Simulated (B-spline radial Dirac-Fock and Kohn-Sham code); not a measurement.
Calculated with a radial atomic solver, using Dirac-Hartree-Slater photoionisation with all multipoles and Dirac-Fock thresholds. Kinetic energies are from the vacuum level. Open shells are spread statistically over j, without multiplet splitting. Without correlation, outer binding energies are uncertain by a few eV, most for open f shells.

Q: A free atom or ion in its tabulated ground configuration is ionised with 2020 eV photons and gives these photoelectron lines. Identify it and assign the lines.

```csv
kinetic energy (eV),relative cross section
494.5,19.4
664.0,27.4
760.2,57.7
1052.6,69.9
1072.7,100.0
1690.4,5.5
1755.5,6.5
1776.1,12.8
1884.6,10.1
1888.1,14.5
1959.9,0.98
1979.4,0.94
1982.3,1.8
```

A: Pr²⁺, [Xe] 4f3. Binding energies are hν less the kinetic energy: 3s 1525.5 eV, 3p1/2 1356.0 eV, 3p3/2 1259.8 eV, 3d3/2 967.4 eV, 3d5/2 947.3 eV, 4s 329.6 eV, 4p1/2 264.5 eV, 4p3/2 243.9 eV, 4d3/2 135.4 eV, 4d5/2 131.9 eV, 5s 60.13 eV, 5p1/2 40.58 eV, 5p3/2 37.72 eV.

Q: A free atom or ion in its tabulated ground configuration is ionised with Ga Kα (9251.7 eV) photons and gives these photoelectron lines. Identify it and assign the lines.

```tsv
kinetic energy (eV)	relative cross section
5698.1	81.3
5968.8	57.7
6111.3	100.0
8488.7	15.3
8595.0	9.0
8620.2	15.6
8807.6	1.9
8812.3	2.6
9043.4	3.1
9080.8	1.6
9085.4	2.9
9137.0	0.061
9137.6	0.084
```

A: Rh⁷⁺, [Kr] 4d2. Binding energies are hν less the kinetic energy: 2s 3553.6 eV, 2p1/2 3282.9 eV, 2p3/2 3140.4 eV, 3s 763.0 eV, 3p1/2 656.7 eV, 3p3/2 631.5 eV, 3d3/2 444.1 eV, 3d5/2 439.4 eV, 4s 208.3 eV, 4p1/2 170.9 eV, 4p3/2 166.3 eV, 4d3/2 114.7 eV, 4d5/2 114.1 eV.

Q: A free atom or ion in its tabulated ground configuration is ionised with 2930 eV photons and gives these photoelectron lines. Identify it and assign the lines.

```tsv
kinetic energy (eV)	relative cross section
1549.7	17.9
1708.4	21.4
1912.2	57.9
2167.1	71.2
2204.7	100.0
2541.2	48.4
2550.4	60.4
2587.9	5.1
2650.6	5.7
2696.9	13.8
2792.2	12.9
2799.1	17.8
2842.8	1.1
2863.5	1.1
2872.3	2.6
```

A: Th⁴⁺, [Xe] 4f14 5d10 6s2 6p6. Binding energies are hν less the kinetic energy: 4s 1380.3 eV, 4p1/2 1221.6 eV, 4p3/2 1017.8 eV, 4d3/2 762.9 eV, 4d5/2 725.3 eV, 4f5/2 388.8 eV, 4f7/2 379.6 eV, 5s 342.1 eV, 5p1/2 279.4 eV, 5p3/2 233.1 eV, 5d3/2 137.8 eV, 5d5/2 130.9 eV, 6s 87.23 eV, 6p1/2 66.48 eV, 6p3/2 57.66 eV.

Q: A free atom or ion in its tabulated ground configuration is ionised with Ga Kα (9251.7 eV) photons and gives these photoelectron lines. Identify it and assign the lines.

| kinetic energy (eV) | relative cross section |
| --- | --- |
| 5199.4 | 70.9 |
| 5495.8 | 58.3 |
| 5685.6 | 100.0 |
| 8450.9 | 13.9 |
| 8569.9 | 9.1 |
| 8604.6 | 15.7 |
| 8813.5 | 2.3 |
| 8820.2 | 3.1 |
| 9108.2 | 2.7 |
| 9147.6 | 1.5 |
| 9153.4 | 2.6 |
| 9215.2 | 0.27 |
| 9215.9 | 0.38 |

A: Cd²⁺, [Kr] 4d10. Binding energies are hν less the kinetic energy: 2s 4052.3 eV, 2p1/2 3755.9 eV, 2p3/2 3566.1 eV, 3s 800.8 eV, 3p1/2 681.8 eV, 3p3/2 647.1 eV, 3d3/2 438.2 eV, 3d5/2 431.5 eV, 4s 143.5 eV, 4p1/2 104.1 eV, 4p3/2 98.28 eV, 4d3/2 36.52 eV, 4d5/2 35.82 eV.

Q: A free atom or ion in its tabulated ground configuration is ionised with 560 eV photons and gives these photoelectron lines. Identify it and assign the lines.

```tsv
kinetic energy (eV)	relative cross section
199.4	19.6
271.5	18.3
298.2	48.9
417.9	66.2
422.6	100.0
508.8	4.1
530.4	3.3
533.9	7.6
554.3	28.4
554.9	36.7
555.3	0.34
```

A: Sm, [Xe] 4f6 6s2. Binding energies are hν less the kinetic energy: 4s 360.6 eV, 4p1/2 288.5 eV, 4p3/2 261.8 eV, 4d3/2 142.1 eV, 4d5/2 137.4 eV, 5s 51.21 eV, 5p1/2 29.59 eV, 5p3/2 26.06 eV, 4f5/2 5.68 eV, 4f7/2 5.14 eV, 6s 4.68 eV.

Time and hardware: 3 of the runs behind this took 2.8 to 13 s of wall time each, on one thread of Arm Neoverse N1 or Intel Xeon 6975P-C (Granite Rapids). The hosts were shared, so the times are rough.
